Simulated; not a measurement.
Born–Oppenheimer molecular dynamics of CH5BClFOSi (11 atoms, charge 0, multiplicity 1). It goes on from the last frame of an earlier run, with new velocities.

Computed with RKS B3LYP-D4/STO-3G.

```
ensemble        : NVT, Langevin thermostat
time step       : 0.5 fs
steps asked     : 266
set temperature : 1000 K
friction        : 0.01 /fs
seed            : 448149
```

First frame:

```xyz
11
Properties=species:S:1:pos:R:3
F -2.377 -1.020 1.601
C -1.556 -0.230 0.818
O -0.708 -1.208 0.141
Si 0.349 -0.336 -0.886
B 1.710 0.771 -0.013
Cl 3.139 1.325 -0.892
H -2.143 0.385 0.060
H -0.938 0.505 1.448
H -0.381 0.614 -1.680
H 1.088 -1.317 -1.649
H 1.722 1.067 1.114
```

Problem. What does the run give?

Solution. The run went to its last step.

- steps done: 266
- time covered: 133 fs
- mean temperature over the second half: 1060 K
- spread of the potential energy over the second half: 18.8 meV per atom
- mean potential energy of the second half above the start: 85.4 meV per atom

A run of 0.13 ps of so small a system gives no equilibrium averages. Limits of this set-up: minimal basis.

Problem. What happens to the structure?

Solution. The same pairs are bonded in the first frame and the last. Pairs count as bonded within 1.25 times the sum of covalent radii (0.12 Å more for H–H). This is one draw of velocities; another would differ in detail.

Problem. How do temperature and energy run in time?

Solution. 
| time (fs) | T (K) | potential energy less start (eV) |
| --- | --- | --- |
| 0 | 909 | 0.000 |
| 11.5 | 601 | 0.774 |
| 23 | 579 | 0.734 |
| 34.5 | 546 | 0.826 |
| 46 | 978 | 0.845 |
| 57.5 | 939 | 1.015 |
| 69 | 906 | 1.164 |
| 80.5 | 1202 | 0.773 |
| 92 | 1179 | 0.670 |
| 103.5 | 917 | 0.986 |
| 115 | 1250 | 0.741 |
| 126.5 | 1205 | 0.959 |

Time of the run: 9.3 min on 1 thread of Arm Neoverse V1, on a shared host, peak memory 0.1 GiB.
